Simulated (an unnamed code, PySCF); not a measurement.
This triplet is an excited state, 1.00 eV above the relaxed singlet at the level B3LYP/cc-pVTZ // PBE0-D3(BJ)/def2-TZVP (unnamed code).

Calculation: PBE0-D3(BJ)/def2-TZVP (PySCF).

```python
import json, numpy as np
from pyscf import gto, dft
from fastk import lowrank_exchange
atoms = """
C      2.132848    -0.349466     0.610937
C      0.906296    -0.078421     0.324580
C     -0.299873     0.017611    -0.035853
N     -1.611163     0.265247    -0.020078
H      3.110994     0.054281     0.785561
H     -2.131578     0.027493    -0.850408
H     -2.107518     0.063256     0.837351
"""
def scf(charge, spin, dm0=None):
    mol = gto.M(atom=atoms, basis='def2-tzvp', ecp={}, charge=charge, spin=spin, verbose=4, max_memory=1680)
    mf = dft.KS(mol, xc='pbe0').density_fit(auxbasis="def2-universal-jkfit")
    mf.disp = 'd3bj'
    mf.grids.level = 3
    mf.conv_tol = 1e-8
    mf.max_cycle = 60
    mf.kernel(dm0)
    if not mf.converged:
        mf = mf.newton().run(mf.mo_coeff, mf.mo_occ).undo_soscf()
    return mf
mf = scf(0, 2)
lowrank_exchange(mf)  # same exchange matrices as the stock routine, built faster for response steps
mo, _, stable, _ = mf.stability(return_status=True)
if not stable:
    mf.kernel(mf.make_rdm1(mo, mf.mo_occ))
e, occ = np.ravel(mf.mo_energy), np.ravel(mf.mo_occ)
ev = 27.211386245988
occupied, empty = np.sort(e[occ > 0]) * ev, np.sort(e[occ == 0]) * ev
print("highest occupied levels (eV):", np.round(occupied[-6:], 3))
print("lowest empty levels (eV):", np.round(empty[:6], 3))
res = dict(converged=bool(mf.converged), energy=mf.e_tot, dispersion=float(mf.get_dispersion()) if mf.do_disp() else 0.0, nlc=bool(mf.do_nlc()), nao=mf.mol.nao, cycles=mf.cycles,
           occupied=occupied[-8:].tolist(), empty=empty[:8].tolist(), dipole=mf.dip_moment().tolist(), s2=float(mf.spin_square()[0]),
           mulliken=mf.mulliken_pop(verbose=3)[1].tolist(), meta_lowdin=mf.mulliken_meta(verbose=3)[1].tolist())
res["spin_pop"] = mf.mulliken_spin_pop(verbose=3)[1].tolist()
json.dump(res, open("result.json", "w"))
```

Output (fastk is a local helper that only speeds up exchange builds; the second block of atomic charges is the meta-Löwdin one):

```
nuclear repulsion = 88.9806171129962
number of shells = 56
number of NR pGTOs = 208
number of NR cGTOs = 142
basis = def2-tzvp
ecp = {}

******** <class 'pyscf.df.df_jk.DFUKS'> ********
method = DFUKS
initial guess = minao
damping factor = 0
level_shift factor = 0
DIIS = <class 'pyscf.scf.diis.CDIIS'>
diis_start_cycle = 1
diis_space = 8
diis_damp = 0
SCF conv_tol = 1e-08
SCF conv_tol_grad = None
SCF max_cycles = 60
direct_scf = False
number electrons alpha = 15  beta = 13
XC library pyscf.dft.libxc version 7.1.2
    S. Lehtola, C. Steigemann, M. J. T. Oliveira, and M. A. L. Marques,  SoftwareX 7, 1–5 (2018)
XC functionals = pbe0
    C. Adamo and V. Barone,  J. Chem. Phys. 110, 6158 (1999)
    M. Ernzerhof and G. E. Scuseria,  J. Chem. Phys. 110, 5029 (1999)
radial grids:
    Treutler-Ahlrichs [JCP 102, 346 (1995); DOI:10.1063/1.469408] (M4) radial grids

becke partition: Becke, JCP 88, 2547 (1988); DOI:10.1063/1.454033
grids dens level: 3
symmetrized grids: False
small_rho_cutoff = 0
tot grids = 85680
******** <class 'pyscf.df.df.DF'> ********
auxbasis = def2-universal-jkfit
Calc dispersion correction with DFTD3.
Parameters: xc=pbe0, version=d3bj, atm=False
init E= -171.131551086477
  alpha nocc = 15  HOMO = -0.168687330356181  LUMO = -0.000839294333367491
  beta  nocc = 13  HOMO = -0.324752679653137  LUMO = -0.187860795587334

WARN: HOMO -0.168687330356181 >= LUMO -0.187860795587334

cycle= 1 E= -170.508241860155  delta_E= 0.623  |g|= 0.263  |ddm|= 1.84
  alpha nocc = 15  HOMO = -0.13840074351405  LUMO = 0.00169019424244643
  beta  nocc = 13  HOMO = -0.215716850525219  LUMO = -0.0465422889563615
  HOMO = -0.138400743514  LUMO = -0.0465422889564  gap/eV = 2.49960
cycle= 2 E= -170.443162957699  delta_E= 0.0651  |g|= 0.439  |ddm|= 1.57
  alpha nocc = 15  HOMO = -0.17163185876029  LUMO = 0.024922583142704
  beta  nocc = 13  HOMO = -0.264201988265252  LUMO = -0.0691650702688742
  HOMO = -0.17163185876  LUMO = -0.0691650702689  gap/eV = 2.78826
cycle= 3 E= -170.551023181738  delta_E= -0.108  |g|= 0.115  |ddm|= 1.06
  alpha nocc = 15  HOMO = -0.190181945222649  LUMO = 0.0212076888333499
  beta  nocc = 13  HOMO = -0.282139298989932  LUMO = -0.0802521132299392
  HOMO = -0.190181945223  LUMO = -0.0802521132299  gap/eV = 2.99134
cycle= 4 E= -170.558016551422  delta_E= -0.00699  |g|= 0.046  |ddm|= 0.362
  alpha nocc = 15  HOMO = -0.191376376266502  LUMO = 0.0251890975440148
  beta  nocc = 13  HOMO = -0.279213406271789  LUMO = -0.0748330992266547
  HOMO = -0.191376376267  LUMO = -0.0748330992267  gap/eV = 3.17130
cycle= 5 E= -170.559499353995  delta_E= -0.00148  |g|= 0.023  |ddm|= 0.0645
  alpha nocc = 15  HOMO = -0.189896845091005  LUMO = 0.0257688139525882
  beta  nocc = 13  HOMO = -0.278919061560629  LUMO = -0.0699890452560468
  HOMO = -0.189896845091  LUMO = -0.069989045256  gap/eV = 3.26286
cycle= 6 E= -170.559940225667  delta_E= -0.000441  |g|= 0.00769  |ddm|= 0.0297
  alpha nocc = 15  HOMO = -0.190825036365988  LUMO = 0.0253496986146544
  beta  nocc = 13  HOMO = -0.279716791342135  LUMO = -0.0684183229248685
  HOMO = -0.190825036366  LUMO = -0.0684183229249  gap/eV = 3.33086
cycle= 7 E= -170.560037283899  delta_E= -9.71e-05  |g|= 0.00412  |ddm|= 0.0206
  alpha nocc = 15  HOMO = -0.191114389280522  LUMO = 0.0257449896522175
  beta  nocc = 13  HOMO = -0.279847989011188  LUMO = -0.0685194248382303
  HOMO = -0.191114389281  LUMO = -0.0685194248382  gap/eV = 3.33598
cycle= 8 E= -170.560048599444  delta_E= -1.13e-05  |g|= 0.00124  |ddm|= 0.0103
  alpha nocc = 15  HOMO = -0.191036291563334  LUMO = 0.0258466046259755
  beta  nocc = 13  HOMO = -0.279838864881341  LUMO = -0.0683068176189338
  HOMO = -0.191036291563  LUMO = -0.0683068176189  gap/eV = 3.33964
cycle= 9 E= -170.560050064969  delta_E= -1.47e-06  |g|= 0.000293  |ddm|= 0.00285
  alpha nocc = 15  HOMO = -0.19106010415691  LUMO = 0.0258360620472473
  beta  nocc = 13  HOMO = -0.279874493743677  LUMO = -0.0683489885423202
  HOMO = -0.191060104157  LUMO = -0.0683489885423  gap/eV = 3.33914
cycle= 10 E= -170.560050208683  delta_E= -1.44e-07  |g|= 0.000103  |ddm|= 0.00103
  alpha nocc = 15  HOMO = -0.191052134742446  LUMO = 0.0258283398124632
  beta  nocc = 13  HOMO = -0.279862169364229  LUMO = -0.0683395136440877
  HOMO = -0.191052134742  LUMO = -0.0683395136441  gap/eV = 3.33918
cycle= 11 E= -170.560050228016  delta_E= -1.93e-08  |g|= 6.7e-05  |ddm|= 0.000365
  alpha nocc = 15  HOMO = -0.191060001423219  LUMO = 0.0258337616730273
  beta  nocc = 13  HOMO = -0.279873489127269  LUMO = -0.0683498101942804
  HOMO = -0.191060001423  LUMO = -0.0683498101943  gap/eV = 3.33911
cycle= 12 E= -170.560050232726  delta_E= -4.71e-09  |g|= 3.26e-05  |ddm|= 0.000165
  alpha nocc = 15  HOMO = -0.191058555816094  LUMO = 0.0258324816687718
  beta  nocc = 13  HOMO = -0.279865957113095  LUMO = -0.068346929031679
  HOMO = -0.191058555816  LUMO = -0.0683469290317  gap/eV = 3.33915
Extra cycle  E= -170.560050232325  delta_E= 4e-10  |g|= 5.19e-05  |ddm|= 8.63e-05
converged SCF energy = -170.560050232325  <S^2> = 2.0659062  2S+1 = 3.0436203
uhf_internal: lowest eigs of H = [0.23868657 0.25455447 0.27113866]
<class 'pyscf.df.df_jk.DFUKS'> wavefunction is stable in the internal stability analysis
highest occupied levels (eV): [-9.58  -8.705 -8.505 -7.616 -6.065 -5.199]
lowest empty levels (eV): [-1.86  -1.381  0.456  0.703  1.912  2.095]
Calc dispersion correction with DFTD3.
Parameters: xc=pbe0, version=d3bj, atm=False
Dipole moment(X, Y, Z, Debye): -2.74097,  0.08737, -0.09388
 ** Mulliken atomic charges   ( Nelec_alpha | Nelec_beta ) **
charge of  0C =     -0.19374  (     3.77944      2.41430 )
charge of  1C =     -0.15040  (     2.87021      3.28019 )
charge of  2C =      0.07820  (     3.43726      2.48454 )
charge of  3N =     -0.43629  (     3.75294      3.68335 )
charge of  4H =      0.17450  (     0.40015      0.42535 )
charge of  5H =      0.26738  (     0.37331      0.35931 )
charge of  6H =      0.26035  (     0.38669      0.35296 )
 ** Mulliken pop alpha/beta on meta-lowdin orthogonal AOs **
 ** Mulliken atomic charges   ( Nelec_alpha | Nelec_beta ) **
charge of  0C =     -0.22413  (     3.76092      2.46321 )
charge of  1C =     -0.08842  (     2.86724      3.22118 )
charge of  2C =      0.02738  (     3.45547      2.51715 )
charge of  3N =     -0.40104  (     3.74712      3.65392 )
charge of  4H =      0.16148  (     0.40708      0.43145 )
charge of  5H =      0.26467  (     0.37563      0.35970 )
charge of  6H =      0.26006  (     0.38654      0.35340 )
 ** Mulliken Spin Density (per atom)  **
spin density of  0 C =      1.36514
spin density of  1 C =     -0.40999
spin density of  2 C =      0.95272
spin density of  3 N =      0.06958
spin density of  4 H =     -0.02520
spin density of  5 H =      0.01400
spin density of  6 H =      0.03374
```

Cost: about 70 core-seconds (a rough figure).
